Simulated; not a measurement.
`[SiH3]OC[TeH]` + `C[CH2][AlH][CH3]` → `[CH3][AlH][CH2][TeH]` + `CCO[SiH3]`  (redistribution)

Isolated molecules relaxed with PBE0-D4/def2-TZVP; ΔE leaves out vibrations. CBS: MP2 limit from def2 TZ/QZ plus the TZ coupled-cluster correction, frozen cores. Functionals use def2-TZVPP. Elements past krypton have def2 core potentials. For Te outer-core shells are correlated without core-valence functions, which leaves a few kJ/mol of doubt a bond. One conformer a species, not always the lowest. Close contacts that the SMILES don't draw, and that count in the energies: Te···Al 2.86 Å in `[CH3][AlH][CH2][TeH]`.

`[SiH3]OC[TeH]`:

Z-matrix (Å, degrees):
```
Si
O 1 1.653
H 1 1.480 2 105.5
H 1 1.484 2 111.7 3 -120.1
H 1 1.490 2 109.4 3 119.4
C 2 1.387 1 124.3 3 -165.3
Te 6 2.176 2 115.9 1 -70.2
H 6 1.090 2 108.8 1 172.9
H 6 1.093 2 112.6 1 51.6
H 7 1.658 6 93.4 2 88.0
```

`C[CH2][AlH][CH3]`:

Cartesian coordinates in Å:
```
C -0.050 -0.886 1.557
C -0.024 0.605 1.224
Al 0.028 1.088 -0.677
C 0.051 -0.250 -2.102
H -0.923 -1.382 1.123
H 0.830 -1.403 1.165
H -0.078 -1.071 2.635
H -0.894 1.109 1.667
H 0.835 1.089 1.708
H 0.054 2.635 -1.069
H 0.019 -1.278 -1.733
H 0.950 -0.143 -2.719
H -0.798 -0.111 -2.780
```

`[CH3][AlH][CH2][TeH]`:

```xyz
11

C    -1.487    0.049   -1.008
Al   -0.565    0.141    0.713
C     1.168   -0.734    0.951
Te    2.084    1.177    0.382
H    -1.916    1.015   -1.290
H    -0.827   -0.276   -1.817
H    -2.317   -0.664   -0.958
H    -1.188    0.800    2.018
H     1.581   -1.489    0.285
H     1.530   -0.903    1.966
H     1.937    0.883   -1.243
```

`CCO[SiH3]`:

```xyz
12

C    -1.637   -0.250   -0.982
C    -0.240   -0.466   -0.459
O     0.084    0.565    0.455
Si    1.535    0.640    1.218
H    -1.709    0.713   -1.491
H    -1.904   -1.038   -1.690
H    -2.358   -0.260   -0.163
H     0.481   -0.469   -1.288
H    -0.168   -1.442    0.040
H     2.650    0.745    0.235
H     1.767   -0.581    2.042
H     1.499    1.842    2.082
```

```tsv
level	ΔE (eV)
ωB97M-V	-0.57
B2PLYP	-0.56
r2SCAN	-0.60
CCSD(T)/def2-TZVPP	-0.61
HF/def2-QZVPP	-0.57
MP2/def2-QZVPP	-0.64
SCS-MP2/def2-QZVPP	-0.61
CCSD/CBS(def2)	-0.61
```

(1) What does CCSD(T)/CBS give? (An estimate is asked.)

Largest T1 diagnostic among the species: 0.012.

Results:

(1) The program gave: -0.63 eV. The listed levels differ from it by 0.06, 0.07, 0.03, 0.02, 0.06, -0.01, 0.02, 0.02 eV.

From PBE to PBE0 (25 % exact exchange), in def2-TZVPP and without D4, ΔE moves by −0.04 eV. In def2-TZVPP, CCSD(T) changes the Hartree–Fock value by −0.03 eV (the triples alone add −0.01 eV) and MP2 changes it by −0.05 eV.

CCSD(T)/CBS has its own doubt, a few kJ/mol and more with outer-core shells, so smaller differences from it don't rank the levels.

Wall-clock times of runs on species here (10 to 13 atoms): PBE0-D4/def2-TZVPP single point (4 runs), 2 to 3.4 s each; B97M-V/def2-TZVPP single point (2 runs), 5.5 to 8.5 s each; wB97M-V/def2-TZVPP single point (4 runs), 7.5 to 14 s each; PBE0-D4/def2-TZVP relaxation (4 runs), 17 s to 3.1 min each; PBE0-D4/def2-TZVP vibrational analysis (2 runs), 2 min each; CCSD(T)/def2-TZVPP single point (4 runs), 52 s to 3.5 min each. They ran on 4 threads of Arm Neoverse V1 or Intel Xeon at 2.8 GHz. The hosts were shared, so the times are rough. The program was a development build.
